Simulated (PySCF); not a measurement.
A species of formula C6H14O2Si has this rotational fingerprint, computed with PBE0/pcSseg-1 in PySCF (dipole) on a GFN2-xTB geometry, gas phase:

```
Rotational constants : A = 3082, B = 718.0, C = 616.5 MHz
Dipole components    : |μa| = 0.22 D, |μb| = 1.56 D, |μc| = 0.37 D
Inertial defect      : -48.13 u·Å²
κ                    : -0.92
```

Problem. Which candidate fits, each taken in the one conformer that was computed?
A. `[CH3:1][C:2]([CH3:3])([CH3:4])[SiH:5]1[O:6][CH2:7][CH2:8][O:9]1` with C2–Si5–O6–C7 -138°, Si5–O6–C7–C8 24°, O6–C7–C8–O9 -20°, C7–C8–O9–Si5 8°
B. `[CH3:1][O:2][C@@H:3]1[CH2:4][C@@H:5]([C@@H:6]([CH3:7])[OH:8])[SiH2:9]1` with C1–O2–C3–C4 178°, C4–C5–C6–C7 180°, C5–C6–O8–H -59°
C. `[CH3:1][O:2][SiH:3]([O:4][CH3:5])[CH:6]1[CH2:7][CH2:8][CH2:9]1` with C1–O2–Si3–O4 -51°, O2–Si3–O4–C5 -174°, O2–Si3–C6–C7 -34°, Si3–C6–C7–C8 133°, C6–C7–C8–C9 -12°, C7–C8–C9–C6 12°, Si3–C6–C9–C8 -134°

Solution. B. It is CO[C@@H]1C[C@@H]([C@@H](C)O)[SiH2]1, a near-prolate asymmetric top, point group C1. The candidates at the same level (rigid rotor, commonest isotopes):

| SMILES | A (MHz) | B (MHz) | C (MHz) | μa (D) | μb (D) | μc (D) | Δ (u·Å²) | point group | rotor |
| --- | --- | --- | --- | --- | --- | --- | --- | --- | --- |
| CC(C)(C)[SiH]1OCCO1 | 2569 | 976.3 | 895.9 | 0.55 | 0.04 | 0.57 | -150.31 | C1 | near-prolate asymmetric top |
| CO[C@@H]1C[C@@H]([C@@H](C)O)[SiH2]1 | 3082 | 718.0 | 616.5 | 0.22 | 1.56 | 0.37 | -48.13 | C1 | near-prolate asymmetric top |
| CO[SiH](OC)C1CCC1 | 1734 | 1032 | 749.0 | 0.58 | 0.96 | 0.18 | -106.43 | C1 | asymmetric top |

`CO[SiH](OC)C1CCC1` has B 44 % too high; `CC(C)(C)[SiH]1OCCO1` has C 45 % too high. No structure here is proved a minimum.

Cost: 3 timed runs behind this (PBE0/pcSseg-1 NMR shielding; inputs of 23 atoms) took 37 to 95 s of wall time each, on one thread of various Arm Neoverse processors. The hosts were shared, so the times are rough.
